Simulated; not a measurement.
Cr4+, configuration [Ar] 3d2. All-electron calculation, scalar-relativistic Kohn-Sham, LDA (Slater exchange, Perdew-Wang correlation), spin-polarised, spherical densities, point nucleus; open shells are filled with parallel spins first. Program: a radial shooting solver on a logarithmic mesh with Libxc functionals.

Unscreened Slater integrals over Kohn-Sham orbitals (cm^-1). They are taken over the spin-up orbitals. Empty in this configuration: 4s.

integral,value
"F0(3d,3d)",198000
"F2(3d,3d)",94874
"F4(3d,3d)",59702
"F0(3d,3p)",205950
"F2(3d,3p)",99684
"G1(3d,3p)",122910
"G3(3d,3p)",75498
"F0(3d,3s)",210160
"G2(3d,3s)",94508
"F0(3d,2p)",269280
"F2(3d,2p)",53138
"G1(3d,2p)",39443
"G3(3d,2p)",22388
"F0(3d,4s)",111410
"G2(3d,4s)",13766
"F0(3p,3p)",216130
"F2(3p,3p)",108760
"F0(3p,3s)",220590
"G1(3p,3s)",146600
"F0(3p,2p)",292900
"F2(3p,2p)",59081
"G0(3p,2p)",23364
"G2(3p,2p)",24390
"F0(3p,4s)",113050
"G1(3p,4s)",9960.0
"F0(3s,3s)",225460
"F0(3s,2p)",299530
"G1(3s,2p)",25160
"F0(3s,4s)",113700
"G0(3s,4s)",7252.5
"F0(2p,2p)",770360
"F2(2p,2p)",361760
"F0(2p,4s)",125710
"G1(2p,4s)",4247.2
"F0(4s,4s)",89970

Derived for the open shells (J is the average intra-shell exchange parameter used in DFT+U). 3d: Racah B = F2/49 - 5 F4/441 = 1259 cm^-1, C = 35 F4/441 = 4738 cm^-1, C/B = 3.76, F4/F2 = 0.629, J = (F2 + F4)/14 = 11040 cm^-1.

The run behind this took 0.16 s (wall time) on one thread (processor not recorded).
